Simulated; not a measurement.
The numbers below are computed, except where a source is named.
Dy IV, configuration [Kr] 4d10 4f9.25 5s1.75 5p6 (fractional occupations, a model configuration). Level of theory: Dirac Kohn-Sham, LDA (Slater exchange, Perdew-Wang correlation), spin-unpolarised, spherical densities, finite nucleus; open shells are shared between the two j in proportion to 2j + 1; Fermi nuclear charge, rms radius 5.2218 fm (a radial shooting solver on a logarithmic mesh with Libxc functionals).

Normalised radial functions P(r) = r R(r) (large component), r in bohr:

```
   r/bohr * 4d3/2 (the largest magnitude, 1.38, reaches the edge; | marks zero)
 0.001333                             *
  0.00175                             *
 0.002315                             *
 0.003064                             *
 0.004054                             *
 0.005321                             *
  0.00704                             *
 0.009315                             *
  0.01232                             *
  0.01618                             *
   0.0214                             |*
  0.02832                             | *
  0.03747                             |  *
  0.04919                             |    *
  0.06508                             |       *
  0.08611                             |           *
   0.1139                             |              *
   0.1495                             |               *
   0.1979                             |         *
   0.2618                           * |
   0.3464             *               |
   0.4583  *                          |
   0.6016  *                          |
    0.796          *                  |
    1.053                   *         |
    1.394                          *  |
    1.829                            *|
     2.42                             *
    3.202                             *
    4.237                             *
```

4d3/2: eigenvalue -188.44 eV, 1 radial node at r = 0.253 bohr, <r> = 0.602 bohr, 90 % of the charge inside 0.906 bohr.

Timing: the calculation behind this took 0.21 s (wall time) on one thread (processor not recorded).
